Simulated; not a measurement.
```yaml
crystal:
  periodic: [false, false, false]
  atoms:
    - {symbol: Al, position_ang: [0.779308, 1.292560, 0.891964]}
    - {symbol: C, position_ang: [2.671584, 1.094525, 1.338630]}
    - {symbol: H, position_ang: [3.041362, 1.871875, 2.027448]}
    - {symbol: H, position_ang: [3.296310, 1.143222, 0.428512]}
    - {symbol: H, position_ang: [2.880123, 0.112062, 1.796516]}
    - {symbol: C, position_ang: [-0.294570, 2.858858, 1.353880]}
    - {symbol: H, position_ang: [-1.211004, 2.571852, 1.898728]}
    - {symbol: H, position_ang: [-0.636179, 3.386112, 0.445211]}
    - {symbol: H, position_ang: [0.246297, 3.592331, 1.974253]}
    - {symbol: O, position_ang: [0.031688, 0.041983, 0.040254]}
    - {symbol: C, position_ang: [-0.594210, -0.990490, -0.670903]}
    - {symbol: C, position_ang: [0.443615, -1.656872, -1.580195]}
    - {symbol: C, position_ang: [-1.148049, -2.002831, 0.336940]}
    - {symbol: C, position_ang: [-1.731682, -0.391748, -1.504997]}
    - {symbol: H, position_ang: [-0.000116, -2.479002, -2.164075]}
    - {symbol: H, position_ang: [0.860887, -0.917481, -2.282144]}
    - {symbol: H, position_ang: [1.270800, -2.062715, -0.976713]}
    - {symbol: H, position_ang: [-0.330219, -2.410169, 0.952267]}
    - {symbol: H, position_ang: [-1.652504, -2.840199, -0.170774]}
    - {symbol: H, position_ang: [-1.873633, -1.512815, 1.005413]}
    - {symbol: H, position_ang: [-1.331679, 0.357291, -2.206774]}
    - {symbol: H, position_ang: [-2.460668, 0.108119, -0.847815]}
    - {symbol: H, position_ang: [-2.257441, -1.166485, -2.085605]}
basis:
  gaussian: {orbitals: def2-TZVPD}
total_charge: -1
magnetization: {spin_polarized: true, initial_magnetization: 1}
hamiltonian: {xc: pbe0, dispersion: d4}
scf: {omitted_lower_state_checks: [starts]}
output: {orbitals: {seedname: orbitals}}
```

```sh
$ dft run in.yaml --threads 4 --pin off --events-out ev --progress --plain --max-ram 4787MiB
```

**Question.** Does this run fit into the memory that it is given?

**Answer.** No. It has 440 basis functions, and the program plans for 6 GiB where 5 GiB are given.

The PBE0-D4/def2-TZVPD single point behind this (23 atoms in its input) lasted 6.5 s of wall time on 4 threads of Intel Xeon Platinum 8488C. The host was shared, and the program was a development build.
